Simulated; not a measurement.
W(C6H5NMe2)(CO)3 (C₁₁H₁₁NO₃W). Total charge 0; singlet. Geometry PBE-D4/def2-SVP; atoms count from 1.

```xyz
27

W    -0.3554   -0.1948    1.5168
C     0.3445    0.5308   -0.7707
N     0.3042   -0.1508   -1.9626
C     1.3384   -1.1304   -2.2610
C    -0.9688   -0.2849   -2.6563
C     1.4891    0.4408    0.1083
C     1.5344    1.1878    1.3240
C     0.4651    2.0491    1.7106
C    -0.7103    2.0478    0.9067
C    -0.7806    1.3125   -0.3175
H     2.3464   -0.6733   -2.2111
H     1.3075   -2.0035   -1.5698
H     1.1958   -1.4990   -3.2927
H    -0.8085   -0.8406   -3.5975
H    -1.3871    0.7067   -2.9232
H    -1.7217   -0.8366   -2.0482
H     2.3410   -0.1965   -0.1482
H     2.4295    1.1089    1.9570
H     0.5152    2.6312    2.6395
H    -1.5814    2.6450    1.2113
H    -1.7008    1.3631   -0.9076
C    -0.7836   -1.9282    0.6640
O    -0.9898   -2.9027    0.0396
C    -2.0783   -0.2638    2.4968
O    -3.1032   -0.2506    3.0655
C     0.4289   -1.1661    3.0557
O     0.9295   -1.7020    3.9705
```

In the def2 sets W takes a core potential; there is no spin–orbit coupling. Single mean-field runs in def2-TZVP are fitted with def2-universal-jkfit.

(1) Estimate the Mulliken populations from the PBE0/def2-TZVP orbitals of the program.

(2) And the Mayer bond orders between bonded heavy atoms (over 0.3)?

## Answers

(1) 
```
atom  charge (e)  d electrons
  W1        0.35         4.71
  C2        0.03            –
  N3        0.00            –
  C4       -0.34            –
  C5       -0.34            –
  C6       -0.16            –
  C7       -0.19            –
  C8       -0.09            –
  C9       -0.19            –
 C10       -0.17            –
 H11        0.14            –
 H12        0.17            –
 H13        0.14            –
 H14        0.14            –
 H15        0.14            –
 H16        0.17            –
 H17        0.14            –
 H18        0.14            –
 H19        0.14            –
 H20        0.14            –
 H21        0.14            –
 C22        0.01            –
 O23       -0.19            –
 C24        0.02            –
 O25       -0.18            –
 C26        0.02            –
 O27       -0.18            –
```
Mulliken values and Mayer orders depend strongly on the basis.

(2) W1–C6 0.32 (2.41 Å); W1–C7 0.43 (2.35 Å); W1–C8 0.31 (2.40 Å); W1–C9 0.42 (2.35 Å); W1–C10 0.31 (2.41 Å); W1–C22 1.24 (1.98 Å); W1–C24 1.21 (1.98 Å); W1–C26 1.22 (1.98 Å); C2–N3 1.29 (1.37 Å); C2–C6 1.16 (1.45 Å); C2–C10 1.17 (1.44 Å); N3–C4 0.96 (1.46 Å); N3–C5 0.96 (1.46 Å); C6–C7 1.26 (1.43 Å); C7–C8 1.23 (1.43 Å); C8–C9 1.24 (1.42 Å); C9–C10 1.25 (1.43 Å); C22–O23 2.14 (1.18 Å); C24–O25 2.17 (1.17 Å); C26–O27 2.17 (1.17 Å).
